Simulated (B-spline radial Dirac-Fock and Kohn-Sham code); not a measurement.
**Bk⁴⁺: non-radiative channels of the 1s vacancy**

System: the Bk⁴⁺ ion, [Rn] 5f7.

Method: independent-particle radiative and Coulomb Auger rates from relativistic LDA hole-state orbitals, with Dirac-Fock energies. Computed with a radial atomic solver. Kinetic energies are configuration averages from the vacuum level; the two-hole energies are estimated from single-hole states. The rates lack the Breit term, which in heavy atoms raises K-L1L1 and K-L1L2.

```
transition  kinetic energy (eV)  width (meV)  share (%)
    K-L1L1              80614.3          241       10.6
    K-L1L2              81512.6          399       17.6
    K-L2L2              82296.2         22.6        1.0
    K-L1L3              86497.2          184        8.1
    K-L2L3              87323.2          394       17.4
    K-L3L3              92297.9          116        5.1
    K-L1M1              99540.2         99.8        4.4
    K-L1M2              99925.5         94.4        4.2
    K-L2M1             100422.0         66.3        2.9
    K-L1M3             101110.8         46.5        2.1
    K-L2M3             101998.4         84.3        3.7
    K-L1N1             104411.9         27.0        1.2
    K-L1N2             104594.6         25.6        1.1
    K-L3M1             105365.6         29.1        1.3
    K-L3M2             105757.1         70.7        3.1
    K-L3M3             106946.1         49.9        2.2
```

The listed channels hold 86 % of the non-radiative rate. Summed by principal shells, of 2.26 eV in all: KLL 59.9 %, KLM 26.1 %, KLN 7.0 %, KMM 2.7 %, KLO 1.8 %, KMN 1.4 %.
